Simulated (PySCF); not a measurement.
## Quadrupole couplings in `C=[N][AlH2-][N+]#[C][SnH3]`, C$_{2}$H$_{7}$AlN$_{2}$Sn

Numbering as in the mapped SMILES `[CH2:1]=[N:2][AlH2-:3][N+:4]#[C:5][SnH3:6]` (H(Xn): hydrogen on atom n). Ha(C1) is cis to Al3; Hb(C1) is trans to Al3.

Method: field gradients with picture change at PBE0/pcJ-1 (dyall-v2z on Sn, pcJ-1 with s functions decontracted on Al), two-component X2C with spin–orbit coupling (screened-nuclear two-electron part), isolated molecule, finite nuclei, PBE0-D3(BJ)/def2-SVP geometry; PySCF integrals, density fitting.

Quadrupole moments (barn): 27Al 0.1466, 14N 0.02044.

Q: Give Vzz, the asymmetry η and eQq/h.

A: 
| nucleus | atoms | Vzz (au) | η | eQq/h (MHz) |
| --- | --- | --- | --- | --- |
| 27Al | Al3 | 0.883 | 0.34 | 30.4 |
| 14N | N2 | 1.008 | 0.89 | 4.84 |
| 14N | N4 | -0.705 | 0.09 | -3.39 |

Q: What do the heavy atoms' gradients become without picture change, and without relativity?

A: 
```json
{"atoms": "Sn6", "with picture change": "3.460", "without": "3.785", "non-relativistic": "3.088"}
```

Vzz in au. Without picture change the untransformed operator acts on decoupled orbitals, whose amplitude near the nucleus is too large.

Of two timed runs behind this (inputs of 13 atoms), the shorter needed 92 s of wall time and the longer 5.4 min, on one thread of Arm Neoverse V2. The hosts were shared with other jobs, which can slow a run.
